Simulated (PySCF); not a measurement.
A structure optimised at PBE-D3(BJ)/def2-SVP, used in a PySCF frequency run:

```
B
F 1 1.3258
C 1 1.5498 2 133.39
N 3 1.3133 1 88.99 2 131.17
H 3 1.1040 4 122.76 1 169.46
C 4 1.5090 3 98.64 5 -171.32
F 6 1.3675 4 113.59 3 -136.86
H 6 1.1100 7 109.43 4 121.41
```

Problem. Write its SMILES and formula.

Solution. FB1C=N[C@H]1F, C2H2BF2N

Problem. What are its rotational constants (standard atomic weights)?

Solution. 5.1663, 3.8194, 2.3557 GHz
